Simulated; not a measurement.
Values are calculated unless marked as measured or tabulated.
Species: Au10+. Configuration: [Xe] 4f14 5d1.

Code: a radial shooting solver on a logarithmic mesh with Libxc functionals. Model: scalar-relativistic Kohn-Sham, BLYP, spin-polarised, spherical densities, point nucleus; open shells are filled with parallel spins first (spin-orbit coupling, left out, can overturn this in heavy ions).

Energy parts (eV):
| part | energy |
|---|---|
| total | -516631.80 |
| kinetic | 578336.15 |
| electron-nucleus | -1273615.09 |
| Hartree | 188363.67 |
| exchange-correlation | -9716.53 |

Orbitals (lengths in bohr, moments of r in powers of bohr):
| orbital | occ. | eigenvalue (eV) | <r^2> |
|---|---|---|---|
| 1s up | 1 | -80972.65 | 0.0003929 |
| 1s down | 1 | -80972.65 | 0.0003929 |
| 2s up | 1 | -14432.24 | 0.005991 |
| 2s down | 1 | -14432.11 | 0.005991 |
| 2p up | 3 | -12499.12 | 0.005046 |
| 2p down | 3 | -12499.02 | 0.005046 |
| 3s up | 1 | -3539.028 | 0.03863 |
| 3s down | 1 | -3538.980 | 0.03863 |
| 3p up | 3 | -2978.471 | 0.03972 |
| 3p down | 3 | -2978.417 | 0.03972 |
| 3d up | 5 | -2380.541 | 0.03289 |
| 3d down | 5 | -2380.449 | 0.03289 |
| 4s up | 1 | -903.0311 | 0.1866 |
| 4s down | 1 | -902.9056 | 0.1867 |
| 4p up | 3 | -719.1101 | 0.2132 |
| 4p down | 3 | -718.9899 | 0.2131 |
| 4d up | 5 | -498.5293 | 0.2416 |
| 4d down | 5 | -498.3858 | 0.2414 |
| 4f up | 7 | -253.2247 | 0.2907 |
| 4f down | 7 | -253.0202 | 0.2898 |
| 5s up | 1 | -274.3519 | 0.8906 |
| 5s down | 1 | -273.4178 | 0.8877 |
| 5p up | 3 | -221.7161 | 1.111 |
| 5p down | 3 | -220.5927 | 1.108 |
| 5d up | 1 | -157.7374 | 1.574 |
| 5d down | 0 | -156.4831 | 1.577 |

The highest occupied level is 5d up at -157.74 eV. Summed over all electrons, <r^2> = 18.83 bohr^2, which gives a Langevin (diamagnetic) susceptibility term of -14.9 x 10^-6 cm^3/mol. For comparison, the ionisation energy in NIST's Atomic Spectra Database is 168 eV (semi-empirical). In exact Kohn-Sham theory the highest level is minus the ionisation energy, but local and semilocal functionals leave it too shallow, through self-interaction and a potential that decays too fast; potentials with the right tail come closer.

Timing: the run behind this took 0.32 s of wall time on one thread (processor not recorded).
